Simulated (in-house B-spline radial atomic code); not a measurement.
# B97-1 excitations of Ts5+

Method: B97-1. Computed with an all-electron radial atomic-structure program (B-spline basis): linear response of the closed shell [Rn] 5f14 6d10 7s2 with the functional's adiabatic kernel; scalar-relativistic (spin-free one-electron X2C), finite nucleus, no spin-orbit coupling, no double excitations, S, P, D and F terms only; shells from n = 5 respond. Only terms of natural parity with L up to 3 were computed.

The configuration is carried over from the isoelectronic series.

Spin-orbit coupling is strong here, so these LS terms don't match observed levels.

Command:
```bash
python run_td.py task.json out
```
Settings (radii: box in bohr, nucleus in fm):
```
Z                        117
electrons                112
configuration            [Rn] 5f14 6d10 7s2
hamiltonian              x2c
method                   b97_1
box_radius               16.35
rms_radius               6.1289
intervals                69
```

Time taken, with all properties: 6.9 s on 1 thread of Arm Neoverse N1, on a shared host.

The lowest states, in the order of their Tamm-Dancoff energies; the method's threshold (minus the highest occupied level) is 72.73 eV. Labels give the largest channel, * marks a mixed state, and oscillator strengths are full-response dipole values. Semilocal kernels can invert the small singlet-triplet splittings of Rydberg terms. Energies in eV:

```csv
state,full response,Tamm-Dancoff,oscillator strength
7s → 7p 3P,22.192,22.244,-
7s → 7p 1P,?,?,?
6d → 7p 3P,31.41,31.45,-
6d → 7p 3F,31.60,31.64,-
6d → 7p 1F,32.17,32.18,-
6d → 7p 1P,?,?,?
7s → 8s 3S,39.41,39.42,-
7s → 6f 3F,39.46,39.49,-
7s → 8s 1S,40.03,40.07,-
7s → 6f 1F,40.32,40.34,-
```

Where does 6d → 7p 1P lie?

At 33.39 eV in full response, 33.55 eV in Tamm-Dancoff, oscillator strength 1.65.

Where does 7s → 7p 1P lie?

At 24.301 eV in full response, 24.557 eV in Tamm-Dancoff, oscillator strength 1.44.

How large is the singlet-triplet splitting of 7s → 7p (P terms) in Tamm-Dancoff?

2.31 eV, from the unrounded values.

What polarisabilities and dispersion coefficient does the method give?

Dipole 5.847 bohr³, quadrupole 10.94 bohr⁵, C6 41.74 hartree·bohr⁶ for two such species.
